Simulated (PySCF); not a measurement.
This PySCF input asks for the NMR shieldings of SMILES FB(F)[C@@H]1CCC1=S, C₄H₅BF₂S; the geometry comes from GFN2-xTB.

```python
import basis_set_exchange as bse
import numpy as np
from pyscf import gto, dft
from pyscf.prop import nmr

atoms = """
F     3.024001   -0.048949    0.183791
B     1.837183   -0.226657   -0.348010
F     1.829426   -0.297355   -1.662321
C     0.508173   -0.314574    0.504948
C    -0.743070   -0.900686   -0.196317
C    -1.389475    0.494578   -0.210373
C    -0.230134    1.010059    0.579893
S     0.092037    2.405287    1.307436
H     0.719353   -0.713569    1.499439
H    -0.552696   -1.325091   -1.178664
H    -1.276186   -1.623779    0.415233
H    -1.468704    0.947812   -1.198325
H    -2.354297    0.593410    0.285542
"""
names = dict.fromkeys(["F", "B", "C", "S", "H"], "pcSseg-1")
basis = {el: gto.basis.parse(bse.get_basis(n, elements=[el], fmt="nwchem")) for el, n in names.items()}
mol = gto.M(atom=atoms, basis=basis, charge=0, verbose=0)
mf = dft.RKS(mol, xc="PBE0")
mf.grids.level = 2
mf.grids.alignment = dft.numint.BLKSIZE   # the property module wants whole blocks of grid points
mf.conv_tol = 1e-9
mf.kernel()

calc = nmr.RKS(mf)   # GIAO
C = mf.mo_coeff
Co = C[:, mf.mo_occ > 0]
resp = mf.gen_response(singlet=True, hermi=2)
def vind(x):   # induced exchange potential for any number of trial vectors
    d = np.einsum("pi,xij,qj->xpq", C, 2 * x.reshape(-1, C.shape[1], Co.shape[1]), Co, optimize=True)
    return np.einsum("xpq,pi,qj->xij", resp(d - d.transpose(0, 2, 1)), C, Co, optimize=True).ravel()
mo1, _ = nmr.rhf.solve_mo1(calc, with_cphf=vind)
sigma = calc.kernel(mo1)
for i, s in enumerate(sigma):   # ppm
    w = np.linalg.eigvalsh((s + s.T) / 2)
    print("%2d %-2s iso %8.1f  s11 %8.1f  s22 %8.1f  s33 %8.1f" % (i, mol.atom_pure_symbol(i), w.mean(), *w))
```

Question: Give the expected output.

Answer: 
```
 0 F  iso    237.8  s11     65.5  s22    287.7  s33    360.1
 1 B  iso     77.0  s11     63.3  s22     81.5  s33     86.2
 2 F  iso    251.0  s11     78.5  s22    295.7  s33    378.8
 3 C  iso    128.0  s11     92.8  s22    134.4  s33    156.7
 4 C  iso    170.3  s11    156.3  s22    175.3  s33    179.3
 5 C  iso    133.2  s11    116.2  s22    124.5  s33    159.0
 6 C  iso    -88.9  s11   -255.0  s22   -135.7  s33    124.1
 7 S  iso   -455.3  s11  -1607.9  s22   -393.7  s33    635.7
 8 H  iso     28.1  s11     24.6  s22     28.5  s33     31.2
 9 H  iso     29.0  s11     25.9  s22     28.1  s33     33.1
10 H  iso     29.2  s11     26.1  s22     26.9  s33     34.5
11 H  iso     28.2  s11     24.9  s22     27.9  s33     31.8
12 H  iso     28.4  s11     24.5  s22     27.9  s33     32.7
```

These numbers come from an equivalent density-fitted implementation of the same equations, which agrees with the script to about 0.01 ppm for H and up to a few tenths of a ppm for heavy atoms, so last digits may differ.

Size and cost of the density-fitted run: 168 basis functions, 26 s wall time on 1 thread of an Arm Neoverse V1, shared host; peak memory 0.75 GiB.
